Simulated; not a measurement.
The numbers below are computed, except where a source is named.
All-electron atom: Hs2+ in [Rn] 5f14 6d5 7s1.

Code: a radial shooting solver on a logarithmic mesh with Libxc functionals. Model: scalar-relativistic Kohn-Sham, BLYP, spin-polarised, spherical densities, finite nucleus; open shells are filled with parallel spins first (spin-orbit coupling, left out, can overturn this in heavy ions); Fermi nuclear charge, rms radius 5.97 fm (estimated from 0.836 A^(1/3) + 0.57 fm).

Energy parts (hartree):
part                        energy
total                  -42525.8058
kinetic                 54617.7510
electron-nucleus      -111766.9898
Hartree                 15260.8614
exchange-correlation     -637.4284

Orbitals (lengths in bohr, moments of r in powers of bohr; <r^-3> diverges for s and p1/2; r(max) is where P^2 peaks):
1s up: occ. 1; eigenvalue (hartree) -6400.124; r(max) 0.005804
1s down: occ. 1; eigenvalue (hartree) -6400.124; r(max) 0.005804
2s up: occ. 1; eigenvalue (hartree) -1280.304; r(max) 0.03682
2s down: occ. 1; eigenvalue (hartree) -1280.298; r(max) 0.03682
2p up: occ. 3; eigenvalue (hartree) -986.7156; <r^-3> 97460; r(max) 0.03347
2p down: occ. 3; eigenvalue (hartree) -986.7104; <r^-3> 97460; r(max) 0.03347
3s up: occ. 1; eigenvalue (hartree) -339.9025; r(max) 0.1060
3s down: occ. 1; eigenvalue (hartree) -339.9003; r(max) 0.1060
3p up: occ. 3; eigenvalue (hartree) -261.1111; <r^-3> 25240; r(max) 0.1133
3p down: occ. 3; eigenvalue (hartree) -261.1088; <r^-3> 25240; r(max) 0.1133
3d up: occ. 5; eigenvalue (hartree) -209.4203; <r^-3> 2338; r(max) 0.09359
3d down: occ. 5; eigenvalue (hartree) -209.4163; <r^-3> 2338; r(max) 0.09359
4s up: occ. 1; eigenvalue (hartree) -95.33501; r(max) 0.2348
4s down: occ. 1; eigenvalue (hartree) -95.33016; r(max) 0.2348
4p up: occ. 3; eigenvalue (hartree) -69.79572; <r^-3> 7201; r(max) 0.2598
4p down: occ. 3; eigenvalue (hartree) -69.79129; <r^-3> 7201; r(max) 0.2598
4d up: occ. 5; eigenvalue (hartree) -50.10755; <r^-3> 625.6; r(max) 0.2623
4d down: occ. 5; eigenvalue (hartree) -50.10231; <r^-3> 625.6; r(max) 0.2623
4f up: occ. 7; eigenvalue (hartree) -31.26490; <r^-3> 146.4; r(max) 0.2219
4f down: occ. 7; eigenvalue (hartree) -31.25990; <r^-3> 146.4; r(max) 0.2219
5s up: occ. 1; eigenvalue (hartree) -24.14511; r(max) 0.4706
5s down: occ. 1; eigenvalue (hartree) -24.13365; r(max) 0.4706
5p up: occ. 3; eigenvalue (hartree) -15.74336; <r^-3> 1993; r(max) 0.5346
5p down: occ. 3; eigenvalue (hartree) -15.73313; <r^-3> 1992; r(max) 0.5346
5d up: occ. 5; eigenvalue (hartree) -8.71587; <r^-3> 150.1; r(max) 0.5902
5d down: occ. 5; eigenvalue (hartree) -8.70545; <r^-3> 150.1; r(max) 0.5903
6s up: occ. 1; eigenvalue (hartree) -4.55991; r(max) 0.9538
6s down: occ. 1; eigenvalue (hartree) -4.51409; r(max) 0.9510
6p up: occ. 3; eigenvalue (hartree) -2.45853; <r^-3> 351.4; r(max) 1.163
6p down: occ. 3; eigenvalue (hartree) -2.37421; <r^-3> 362.9; r(max) 1.154
5f up: occ. 7; eigenvalue (hartree) -2.28007; <r^-3> 23.29; r(max) 0.6698
5f down: occ. 7; eigenvalue (hartree) -2.25724; <r^-3> 23.53; r(max) 0.6692
7s up: occ. 1; eigenvalue (hartree) -0.90689; r(max) 2.221
6d up: occ. 5; eigenvalue (hartree) -0.88083; <r^-3> 14.26; r(max) 1.567
7s down: occ. 0; eigenvalue (hartree) -0.81280; r(max) 2.256
6d down: occ. 0; eigenvalue (hartree) -0.77016; <r^-3> 14.27; r(max) 1.553
7p up: occ. 0; eigenvalue (hartree) -0.52910; <r^-3> 46.11; r(max) 2.963

The highest occupied level is 6d up at -23.969 eV. Spin moment in Bohr magnetons: 6. The electron density at the nucleus is 2.822e+07 e/bohr^3 (large components only). Summed over all electrons, <r^2> = 61.36 bohr^2, which gives a Langevin (diamagnetic) susceptibility term of -48.6 x 10^-6 cm^3/mol. For comparison, the ionisation energy in NIST's Atomic Spectra Database is 29.3 eV (semi-empirical). In exact Kohn-Sham theory the highest level is minus the ionisation energy, but local and semilocal functionals leave it too shallow, through self-interaction and a potential that decays too fast; potentials with the right tail come closer.

Time and hardware: the calculation behind this took 0.51 s (wall time) on one thread (processor not recorded).
